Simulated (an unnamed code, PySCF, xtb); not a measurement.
Gas-phase reaction R1 → P1, each structure at its B3LYP-D3(BJ)/def2-TZVP stationary point, reached from a drawn start; harmonic modes at that level show minima.
R1, H8O2SiSn (SMILES O.[SiH3][O][SnH3]) (charge 0, multiplicity 1, Z-matrix in Å and degrees):
```
O
Si 1 1.6373
H 2 1.4816 1 108.27
H 2 1.4854 3 109.04 1 121.41
H 2 1.4857 3 108.98 4 117.44
Sn 1 2.0052 2 133.06 3 179.91
H 6 1.6980 1 106.71 2 -112.35
H 6 1.7007 7 116.23 1 117.87
H 6 1.7166 7 112.19 8 130.08
H 1 1.9347 2 133.60 3 10.17
O 10 0.9718 1 140.26 2 172.43
H 11 0.9622 10 105.85 1 117.34
```
P1, H8O2SiSn (SMILES O[SiH3].[OH][SnH3]) (charge 0, multiplicity 1):
```xyz
12

O      0.09099    -1.55348     0.65542
Sn    -1.86305    -1.13852     0.44008
H      0.30452    -2.49141     0.64108
H     -1.93513     0.50559     0.85572
H     -2.67983    -2.16216     1.54170
H     -2.28615    -1.47886    -1.17748
Si     1.51599     1.75685    -0.48123
O      0.93292     0.34246    -1.07656
H      1.51822     2.72496    -1.59943
H      2.89709     1.62062     0.04887
H      0.66498     2.28933     0.61601
H      0.83936    -0.41537    -0.46416
```

P less R. No zero-point or thermal terms; no spin–orbit coupling. One arrangement of each flexible species, with no search for the lowest. No counterpoise correction.

The values were computed with the unnamed code (Gaussian basis) for Hartree–Fock, density functionals and correlated methods; PySCF for M06-2X and the D3/D4 terms; xtb for the GFN methods. All values are computed, each at the level named. Elements past Kr take the def2 small-core potentials, without spin–orbit coupling.

### Question
One of these levels gives 51.5 meV for the reaction energy. Which one is it?
A. M06-2X/def2-TZVPPD
B. PBE-D3(BJ)/def2-TZVPPD
C. GFN2-xTB
D. BLYP/def2-TZVPPD

### Answer
D, BLYP/def2-TZVPPD. The others give -36.4 (GFN2-xTB), 79.2 (PBE-D3(BJ)/def2-TZVPPD), 174.1 (M06-2X/def2-TZVPPD)

The unnamed code is an electronic-structure program.
